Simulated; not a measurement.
Reactions of `C[Se][GaH2]`.

Calculated with an electronic-structure code (gas phase, PBE0-D4/def2-TZVP geometries, no zero-point term in ΔE). CCSD(T)/CBS is the MP2 limit (def2-TZVPP, def2-QZVPP) plus CCSD(T) − MP2 in def2-TZVPP, frozen cores. This one scheme is used for every species. DFT in def2-TZVPP. For Ga, Ge, Se outer-core shells are correlated without core-valence functions, which leaves a few kJ/mol of doubt a bond. Scalar relativity is left out up to krypton. One conformer a species, not always the lowest.

| reaction | CCSD(T)/CBS(def2) (kJ/mol) |
| --- | --- |
| `C[Se][GaH2]` + `S[Si]Cl` → `CS[Si]Cl` + `[GaH2][SeH]` | 6 |
| `C[Se][GaH2]` + `C[Si]1(Cl)[SiH2][SiH2]1` → `C[Se][GaH][Cl]` + `C[SiH]1[SiH2][SiH2]1` | -36 |
| `C[Se][GaH2]` + `C[NH][GeH3]` → `[GaH2][SeH]` + `C[NH][GeH2][CH3]` | ? |
| `C[Se][GaH2]` + `C#C` → `C#C[Se]C` + `[GaH3]` | 152 |

(1) Fill in the missing values. (Best estimate.)

Largest T1 diagnostic: 0.014, for `S[Si]Cl`.

## Answers

(1) The calculation gave: `C[Se][GaH2]` + `C[NH][GeH3]` → `[GaH2][SeH]` + `C[NH][GeH2][CH3]`: -43.0 kJ/mol.

Wall-clock times of runs on species here: PBE0-D4/def2-TZVP vibrational analysis (10 runs), 4.3 s to 3.3 min each. They ran on 2 to 4 threads of various AMD EPYC and Arm Neoverse processors (where recorded), plus one NVIDIA H100 GPU for one of the runs. Some shared hosts and GPUs; development build.
